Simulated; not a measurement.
Reactions of C2H8SeSi (`C[SiH2][Se]C`).

Isolated molecules relaxed with PBE0-D4/def2-TZVP; ΔE leaves out vibrations. CBS: MP2 limit from def2 TZ/QZ plus the TZ coupled-cluster correction, frozen cores. This one scheme is used for every species. No spin–orbit coupling; open shells (•) take unrestricted orbitals. For As, Se outer-core shells are correlated without core-valence functions, which leaves a few kJ/mol of doubt a bond. Scalar relativity is left out up to krypton. Each species was taken in one conformer, which may not be the lowest.

Task: Order these by ΔE at CCSD(T)/CBS, lowest first. (Estimate.)
A. `C[SiH2][Se]C` → dimethyl selenide + `[SiH2]`
B. `C[SiH2][Se]C` → `[CH3]`• + `C[Se][SiH2]`•
C. `C[SiH2][Se]C` + `CC[Se]B(O)O` → `CC[Se][SiH2]C` + `C[Se]B(O)O`
D. `C[SiH2][Se]C` + `OC(F)BCl` → `C[SiH2]C(O)F` + `C[Se]BCl`
E. `C[SiH2][Se]C` + `C[SeH]` → `C[Se][SiH2][Se]C` + CH₄
F. `C[SiH2][Se]C` + ethane → `CC[Se]C` + `C[SiH3]`
G. `C[SiH2][Se]C` + arsine → `C[Se][AsH2]` + `C[SiH3]`
H. `C[SiH2][Se]C` + `CN(C)CO` → `C[Se][SiH2]O` + `CCN(C)C`

Result: H (-27.1 kcal/mol), E (-17.5 kcal/mol), D (-2.3 kcal/mol), C (+0.4 kcal/mol), G (+7.5 kcal/mol), F (+24.5 kcal/mol), A (+81.7 kcal/mol), B (+91.8 kcal/mol).

Largest T1 diagnostic: 0.014, for `[SiH2]`.

Wall times of runs on species here: PBE0-D4/def2-TZVP vibrational analysis (16 runs), 0.9 s to 3.4 min each. They ran on 2 to 4 threads of various Arm Neoverse and Intel Xeon processors (where recorded), plus one NVIDIA H100 GPU for one of the runs. Some shared hosts and GPUs; development build.
